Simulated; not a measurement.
Ionisation ladder of californium, from Cf66+ to Cf87+. Each ion is in the ground configuration listed by NIST, and IE = E(next ion) - E(this ion). All-electron calculation, non-relativistic Kohn-Sham, TPSS, spin-polarised, spherical densities, point nucleus; open shells are filled with parallel spins first (spin-orbit coupling, left out, can overturn this in heavy ions); meta-GGA in the generalised Kohn-Sham scheme; relativity is left out, which matters for an element this heavy. Program: a radial shooting solver on a logarithmic mesh with Libxc functionals.

[
 {"species": "Cf66+", "configuration": "[Ar] 3d10 4s2 4p2", "E (hartree)": "-25992.4006", "IE, Delta-SCF (eV)": "4551.4", "-e(HOMO) (eV)": "4513.7", "HOMO": "4p up", "<r> HOMO (bohr)": "0.290", "IE, NIST (eV)": "5100", "kind": "theory", "error (eV)": "-548.6"},
 {"species": "Cf67+", "configuration": "[Ar] 3d10 4s2 4p1", "E (hartree)": "-25825.1381", "IE, Delta-SCF (eV)": "4625.7", "-e(HOMO) (eV)": "4588.9", "HOMO": "4p up", "<r> HOMO (bohr)": "0.289", "IE, NIST (eV)": "5190", "kind": "theory", "error (eV)": "-564.3"},
 {"species": "Cf68+", "configuration": "[Ar] 3d10 4s2", "E (hartree)": "-25655.1477", "IE, Delta-SCF (eV)": "4823.5", "-e(HOMO) (eV)": "4788.7", "HOMO": "4s", "<r> HOMO (bohr)": "0.294", "IE, NIST (eV)": "5430", "kind": "theory", "error (eV)": "-606.5"},
 {"species": "Cf69+", "configuration": "[Ar] 3d10 4s1", "E (hartree)": "-25477.8892", "IE, Delta-SCF (eV)": "4905.4", "-e(HOMO) (eV)": "4870.5", "HOMO": "4s up", "<r> HOMO (bohr)": "0.293", "IE, NIST (eV)": "5520", "kind": "theory", "error (eV)": "-614.6"},
 {"species": "Cf70+", "configuration": "[Ar] 3d10", "E (hartree)": "-25297.6191", "IE, Delta-SCF (eV)": "8752.9", "-e(HOMO) (eV)": "8663.9", "HOMO": "3d", "<r> HOMO (bohr)": "0.126", "IE, NIST (eV)": "8730", "kind": "theory", "error (eV)": "+22.9"},
 {"species": "Cf71+", "configuration": "[Ar] 3d9", "E (hartree)": "-24975.9574", "IE, Delta-SCF (eV)": "8931.4", "-e(HOMO) (eV)": "8842.0", "HOMO": "3d down", "<r> HOMO (bohr)": "0.126", "IE, NIST (eV)": "8900", "kind": "theory", "error (eV)": "+31.4"},
 {"species": "Cf72+", "configuration": "[Ar] 3d8", "E (hartree)": "-24647.7347", "IE, Delta-SCF (eV)": "9110.6", "-e(HOMO) (eV)": "9020.9", "HOMO": "3d down", "<r> HOMO (bohr)": "0.125", "IE, NIST (eV)": "9090", "kind": "theory", "error (eV)": "+20.6"},
 {"species": "Cf73+", "configuration": "[Ar] 3d7", "E (hartree)": "-24312.9257", "IE, Delta-SCF (eV)": "9290.4", "-e(HOMO) (eV)": "9200.4", "HOMO": "3d down", "<r> HOMO (bohr)": "0.125", "IE, NIST (eV)": "9290", "kind": "theory", "error (eV)": "+0.4"},
 {"species": "Cf74+", "configuration": "[Ar] 3d6", "E (hartree)": "-23971.5108", "IE, Delta-SCF (eV)": "9470.4", "-e(HOMO) (eV)": "9380.4", "HOMO": "3d down", "<r> HOMO (bohr)": "0.124", "IE, NIST (eV)": "9480", "kind": "theory", "error (eV)": "-9.6"},
 {"species": "Cf75+", "configuration": "[Ar] 3d5", "E (hartree)": "-23623.4816", "IE, Delta-SCF (eV)": "9706.0", "-e(HOMO) (eV)": "9613.2", "HOMO": "3d up", "<r> HOMO (bohr)": "0.123", "IE, NIST (eV)": "9660", "kind": "theory", "error (eV)": "+46.0"},
 {"species": "Cf76+", "configuration": "[Ar] 3d4", "E (hartree)": "-23266.7944", "IE, Delta-SCF (eV)": "9892.0", "-e(HOMO) (eV)": "9798.9", "HOMO": "3d up", "<r> HOMO (bohr)": "0.122", "IE, NIST (eV)": "10140", "kind": "theory", "error (eV)": "-248.0"},
 {"species": "Cf77+", "configuration": "[Ar] 3d3", "E (hartree)": "-22903.2690", "IE, Delta-SCF (eV)": "10078.7", "-e(HOMO) (eV)": "9985.3", "HOMO": "3d up", "<r> HOMO (bohr)": "0.122", "IE, NIST (eV)": "10330", "kind": "theory", "error (eV)": "-251.3"},
 {"species": "Cf78+", "configuration": "[Ar] 3d2", "E (hartree)": "-22532.8820", "IE, Delta-SCF (eV)": "10265.9", "-e(HOMO) (eV)": "10172.3", "HOMO": "3d up", "<r> HOMO (bohr)": "0.121", "IE, NIST (eV)": "10550", "kind": "theory", "error (eV)": "-284.1"},
 {"species": "Cf79+", "configuration": "[Ar] 3d1", "E (hartree)": "-22155.6159", "IE, Delta-SCF (eV)": "10453.3", "-e(HOMO) (eV)": "10359.6", "HOMO": "3d up", "<r> HOMO (bohr)": "0.121", "IE, NIST (eV)": "10740", "kind": "theory", "error (eV)": "-286.7"},
 {"species": "Cf80+", "configuration": "[Ar]", "E (hartree)": "-21771.4642", "IE, Delta-SCF (eV)": "10966.8", "-e(HOMO) (eV)": "10887.6", "HOMO": "3p", "<r> HOMO (bohr)": "0.140", "IE, NIST (eV)": "11300", "kind": "theory", "error (eV)": "-333.2"},
 {"species": "Cf81+", "configuration": "[Ne] 3s2 3p5", "E (hartree)": "-21368.4424", "IE, Delta-SCF (eV)": "11123.9", "-e(HOMO) (eV)": "11045.7", "HOMO": "3p down", "<r> HOMO (bohr)": "0.140", "IE, NIST (eV)": "11470", "kind": "theory", "error (eV)": "-346.1"},
 {"species": "Cf82+", "configuration": "[Ne] 3s2 3p4", "E (hartree)": "-20959.6457", "IE, Delta-SCF (eV)": "11277.7", "-e(HOMO) (eV)": "11201.6", "HOMO": "3p down", "<r> HOMO (bohr)": "0.140", "IE, NIST (eV)": "11650", "kind": "theory", "error (eV)": "-372.3"},
 {"species": "Cf83+", "configuration": "[Ne] 3s2 3p3", "E (hartree)": "-20545.1981", "IE, Delta-SCF (eV)": "11486.0", "-e(HOMO) (eV)": "11405.6", "HOMO": "3p up", "<r> HOMO (bohr)": "0.139", "IE, NIST (eV)": "11820", "kind": "theory", "error (eV)": "-334.0"},
 {"species": "Cf84+", "configuration": "[Ne] 3s2 3p2", "E (hartree)": "-20123.0941", "IE, Delta-SCF (eV)": "11645.7", "-e(HOMO) (eV)": "11566.2", "HOMO": "3p up", "<r> HOMO (bohr)": "0.139", "IE, NIST (eV)": "13450", "kind": "theory", "error (eV)": "-1804.3"},
 {"species": "Cf85+", "configuration": "[Ne] 3s2 3p1", "E (hartree)": "-19695.1238", "IE, Delta-SCF (eV)": "11801.8", "-e(HOMO) (eV)": "11724.6", "HOMO": "3p up", "<r> HOMO (bohr)": "0.138", "IE, NIST (eV)": "13660", "kind": "theory", "error (eV)": "-1858.2"},
 {"species": "Cf86+", "configuration": "[Ne] 3s2", "E (hartree)": "-19261.4141", "IE, Delta-SCF (eV)": "12126.8", "-e(HOMO) (eV)": "12062.0", "HOMO": "3s", "<r> HOMO (bohr)": "0.147", "IE, NIST (eV)": "14080", "kind": "theory", "error (eV)": "-1953.2"},
 {"species": "Cf87+", "configuration": "[Ne] 3s1", "E (hartree)": "-18815.7619", "IE, Delta-SCF (eV)": "12292.1", "-e(HOMO) (eV)": "12227.0", "HOMO": "3s up", "<r> HOMO (bohr)": "0.146", "IE, NIST (eV)": "14280", "kind": "theory", "error (eV)": "-1987.9"}
]

Reference values: NIST Atomic Spectra Database (exp. = measured, semi-emp. = semi-empirical, theory = theoretical value adopted there). The ionisation energy per charge of the ion left behind rises most, in proportion, at Cf70+ ([Ar] 3d10), from 70.077 to 123.28 eV. Relativity is left out here, which matters for elements this heavy. Open shells are spherical and high-spin; term and fine-structure splittings are not resolved.

Cost: 23 timed runs behind this needed 0.06 to 0.12 s of wall time each (median 0.08 s), on one thread (processor not recorded).
